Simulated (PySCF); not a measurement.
This PySCF input asks for the NMR shieldings of SMILES C=C(C)[Si@@H]1C[SiH2]C(=O)O1, C₅H₁₀O₂Si₂; the geometry comes from GFN2-xTB.

```python
import basis_set_exchange as bse
import numpy as np
from pyscf import gto, dft
from pyscf.prop import nmr

atoms = """
C    -1.641346    1.001645   -1.538716
C    -1.541779    0.059323   -0.609302
C    -2.709557   -0.334218    0.242484
Si    0.060884   -0.866712   -0.269309
C     0.962370   -0.246428    1.303955
Si    2.620642    0.429208    0.661447
C     2.339913    0.045761   -1.205360
O     3.115616    0.265436   -2.095841
O     1.143878   -0.516357   -1.460929
H    -2.565587    1.528080   -1.726992
H    -0.802808    1.274579   -2.156683
H    -2.470744   -0.195593    1.295289
H    -3.593151    0.251951    0.000802
H    -2.934587   -1.388779    0.096008
H    -0.067567   -2.323306   -0.310323
H     0.390769    0.519607    1.824287
H     1.109658   -1.049583    2.022218
H     3.789776   -0.319356    1.119129
H     2.783817    1.873994    0.815538
"""
names = dict.fromkeys(["C", "Si", "O", "H"], "pcSseg-1")
basis = {el: gto.basis.parse(bse.get_basis(n, elements=[el], fmt="nwchem")) for el, n in names.items()}
mol = gto.M(atom=atoms, basis=basis, charge=0, verbose=0)
mf = dft.RKS(mol, xc="PBE0")
mf.grids.level = 2
mf.grids.alignment = dft.numint.BLKSIZE   # the property module wants whole blocks of grid points
mf.conv_tol = 1e-9
mf.kernel()

calc = nmr.RKS(mf)   # GIAO
C = mf.mo_coeff
Co = C[:, mf.mo_occ > 0]
resp = mf.gen_response(singlet=True, hermi=2)
def vind(x):   # induced exchange potential for any number of trial vectors
    d = np.einsum("pi,xij,qj->xpq", C, 2 * x.reshape(-1, C.shape[1], Co.shape[1]), Co, optimize=True)
    return np.einsum("xpq,pi,qj->xij", resp(d - d.transpose(0, 2, 1)), C, Co, optimize=True).ravel()
mo1, _ = nmr.rhf.solve_mo1(calc, with_cphf=vind)
sigma = calc.kernel(mo1)
for i, s in enumerate(sigma):   # ppm
    print("%2d %-2s %9.2f" % (i, mol.atom_pure_symbol(i), np.trace(s) / 3))
```

Question: What does it print?

Answer: 
```
 0 C      50.63
 1 C      37.14
 2 C     163.40
 3 Si    354.61
 4 C     195.60
 5 Si    419.31
 6 C      -1.05
 7 O    -230.33
 8 O      73.92
 9 H      25.46
10 H      25.81
11 H      29.85
12 H      29.71
13 H      29.72
14 H      26.39
15 H      31.46
16 H      31.26
17 H      27.41
18 H      27.41
```

These numbers come from an equivalent density-fitted implementation of the same equations, which agrees with the script to about 0.01 ppm for H and up to a few tenths of a ppm for heavy atoms, so last digits may differ.

Question: Turn these shieldings into chemical shifts. Shifts are taken against calculated references (same method and geometry level): 13C (186.93 ppm), 29Si (349.16 ppm), 1H (31.72 ppm) vs TMS; 17O (336.08 ppm) vs H2O.

Answer: Averaging equivalent atoms: C 6: 188.0; C 1: 149.8; C 0: 136.3; C 2: 23.5; C 4: -8.7; Si 3: -5.4; Si 5: -70.2; O 7: 566.4; O 8: 262.2; H 9: 6.25; H 10: 5.91; H 14: 5.32; H 18: 4.31; H 17: 4.31; H 11/12/13: 1.96; H 16: 0.46; H 15: 0.25 ppm. Unscaled 17O shifts of doubly bonded oxygen tend to come out too high, by tens of ppm or more. Experimental scales use liquid or dissolved standards, which lie at an offset from isolated H2O (liquid H2O: subtract about 36 ppm).

Size and cost of the density-fitted run: 217 basis functions, 2.1 min wall time on 1 thread of an Intel Xeon, shared host; peak memory 1.1 GiB.
